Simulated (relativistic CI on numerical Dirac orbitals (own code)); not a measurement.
**Sensitivity of the levels of Sg LXXXV to α and to the nuclear radius**

Computed by Dirac-Coulomb-Breit CI, separate exchange-only KLI orbitals for each configuration, derivatives by finite differences, unscaled Slater integrals, QED left out (own radial code, finite nucleus).

CI space (outside the closed core [Ne] 3s2): 3p⁶3d⁴, 3p⁵3d⁵, 3p⁴3d⁶, 3p⁶3d³4p, 3p⁶3d²4s², 3p⁶3d²4s4p. Levels of other configurations are missing.

With x = (α/α₀)² − 1 an excitation energy changes as ω = ω₀ + qx; K = 2q/ω₀ is the relative enhancement. Terms are leading LS components, so labels can repeat. The field-shift factor is F = δν/δ⟨r²⟩ for the transition from the lowest level.

Lowest level 3p⁶3d⁴ ³P0.

| Level | ω₀ (cm⁻¹) | q (cm⁻¹) | K | F (GHz/fm²) |
| --- | --- | --- | --- | --- |
| 3p⁶3d⁴ ⁵D1 | 3034396 | 3.283e+06 | 2.16 | 568 |
| 3p⁶3d⁴ ¹G4 | 3159747 | 3.234e+06 | 2.05 | 571 |
| 3p⁶3d⁴ ¹D2 | 3239913 | 3.273e+06 | 2.02 | 575 |
| 3p⁶3d⁴ ³F3 | 3276074 | 3.269e+06 | 2 | 577 |
| 3p⁶3d⁴ ⁵D2 | 6165083 | 6.562e+06 | 2.13 | 1140 |
| 3p⁶3d⁴ ⁵D0 | 6184184 | 6.58e+06 | 2.13 | 1140 |
| 3p⁶3d⁴ ³H4 | 6197126 | 6.535e+06 | 2.11 | 1140 |
| 3p⁶3d⁴ ⁵D3 | 6238503 | 6.557e+06 | 2.1 | 1140 |
| 3p⁶3d⁴ ³H5 | 6248973 | 6.506e+06 | 2.08 | 1140 |
| 3p⁶3d⁴ ¹I6 | 6267798 | 6.473e+06 | 2.07 | 1140 |
| 3p⁶3d⁴ ³D1 | 6366515 | 6.57e+06 | 2.06 | 1150 |
| 3p⁶3d⁴ ³F3 | 6369180 | 6.535e+06 | 2.05 | 1150 |
| 3p⁶3d⁴ ³G4 | 6375790 | 6.517e+06 | 2.04 | 1150 |

At this charge energies of transitions that change n are usually good to better than 1 %, and those within a shell (Δn = 0) to a few per cent.
